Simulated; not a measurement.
BMe2(k2-BH4) (C₂H₁₀B₂), relaxed as a singlet with RKS PBE0-D4/def2-SVP, starting from the GFN2-xTB geometry. Force threshold 0.02 eV/Å.

Start:

```xyz
14

B     0.035   -0.029    0.011
B    -1.349    1.077   -0.428
C     1.448    0.083   -0.731
C    -0.123   -1.139    1.152
H     2.255    0.275   -0.025
H     1.477    0.876   -1.475
H     1.705   -0.845   -1.240
H     0.598   -0.992    1.955
H     0.059   -2.140    0.762
H    -1.112   -1.146    1.605
H    -1.231    1.890   -1.267
H    -2.386    0.993    0.117
H    -0.395    1.181    0.438
H    -0.982   -0.084   -0.874
```

```tsv
step	energy (eV)	largest force component (eV/Å)	SCF passes
1	-3582.6448	0.752	21
2	-3582.7457	0.239	22
3	-3582.7530	0.071	23
4	-3582.7533	0.034	21
5	-3582.7534	0.002	21
```

Force components are those of the run's own axes.

End:

Cartesian coordinates in Å:
```
B 0.049 -0.039 0.016
B -1.310 1.046 -0.414
C 1.428 0.106 -0.745
C -0.153 -1.124 1.148
H 2.238 0.308 -0.024
H 1.442 0.900 -1.506
H 1.690 -0.845 -1.238
H 0.584 -0.972 1.954
H 0.041 -2.132 0.745
H -1.156 -1.125 1.598
H -1.150 1.872 -1.278
H -2.359 0.931 0.168
H -0.366 1.189 0.467
H -0.978 -0.115 -0.892
```

By distances, no bond broke or formed. The bond that changes most is B1–B2, from 1.83 to 1.79 Å (atoms count from 1).

No frequencies were taken in this run, so the end may be a saddle point.

It took 15 s on 2 threads of Arm Neoverse V1 on a shared host.
